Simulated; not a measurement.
Program: an electronic-structure code.

input.yaml

```yaml
crystal:
  periodic: [false, false, false]
  atoms:
    - { symbol: Zr, position_ang: [0.186171, -0.293845, 0.156042] }
    - { symbol: Cl, position_ang: [0.540857, -0.108173, 2.48781] }
    - { symbol: O, position_ang: [1.86377, -0.435031, -0.698322] }
    - { symbol: H, position_ang: [2.713117, -0.503579, -1.118195] }
    - { symbol: F, position_ang: [-0.686509, 1.248809, -0.525426] }
    - { symbol: F, position_ang: [-0.811532, -1.854876, -0.259661] }
    - { symbol: P, position_ang: [-3.536511, -0.038593, 1.578509] }
    - { symbol: H, position_ang: [-3.244269, -0.14864, 0.19679] }
    - { symbol: H, position_ang: [-2.680694, -1.101698, 1.960159] }
    - { symbol: H, position_ang: [-2.5721, 0.971427, 1.816896] }
basis:
  gaussian: { orbitals: def2-SVP }
hamiltonian:
  xc: { name: BHLYP }
  dispersion: d4
neb:
  order_check: false
  images: 5
  f_tol: 0.05
  max_iterations: 8
  final_atoms:
    - { symbol: H, position_ang: [-0.84670281, 1.10780984, 2.68724268] }
    - { symbol: H, position_ang: [-2.4206597, -2.08252006, 1.28195711] }
    - { symbol: H, position_ang: [-3.48818645, -0.36637474, 0.69297149] }
    - { symbol: P, position_ang: [-2.36388714, -0.68275214, 1.4981168] }
    - { symbol: F, position_ang: [-1.09870023, -1.2964662, -1.80770998] }
    - { symbol: F, position_ang: [-0.6361258, 1.56736443, -1.09450748] }
    - { symbol: H, position_ang: [1.99944083, -1.1662872, 0.44001275] }
    - { symbol: O, position_ang: [1.10920138, -0.91466032, 0.22505552] }
    - { symbol: Cl, position_ang: [0.05999974, 1.76280447, 2.04293754] }
    - { symbol: Zr, position_ang: [-0.54207983, -0.19311709, -0.37147443] }
  initial_path: idpp
```

Command:

```bash
$ dft run input.yaml --threads 4 --pin off --max-ram 5120MiB --backend cpu --events-out ev --progress --plain --runs-dir out
```

What does the program answer?

The program refused the input.

```
Error: 8 input errors — fix all and re-run
  1. invalid value for `neb.final_atoms`: atom 0 is H but atom 0 of crystal.atoms is Zr — the final endpoint must list the same atoms in the same order
  2. invalid value for `neb.final_atoms`: atom 1 is H but atom 1 of crystal.atoms is Cl — the final endpoint must list the same atoms in the same order
  3. invalid value for `neb.final_atoms`: atom 2 is H but atom 2 of crystal.atoms is O — the final endpoint must list the same atoms in the same order
  4. invalid value for `neb.final_atoms`: atom 3 is P but atom 3 of crystal.atoms is H — the final endpoint must list the same atoms in the same order
  5. invalid value for `neb.final_atoms`: atom 6 is H but atom 6 of crystal.atoms is P — the final endpoint must list the same atoms in the same order
  6. invalid value for `neb.final_atoms`: atom 7 is O but atom 7 of crystal.atoms is H — the final endpoint must list the same atoms in the same order
  7. invalid value for `neb.final_atoms`: atom 8 is Cl but atom 8 of crystal.atoms is H — the final endpoint must list the same atoms in the same order
  8. invalid value for `neb.final_atoms`: atom 9 is Zr but atom 9 of crystal.atoms is H — the final endpoint must list the same atoms in the same order
```

Cost: the BHLYP-D4/def2-SVP path search behind this (10 atoms in its input) lasted 0.02 s of wall time on 4 threads of AMD EPYC 9B45 (Zen 5). The host was shared, and the program was a development build.
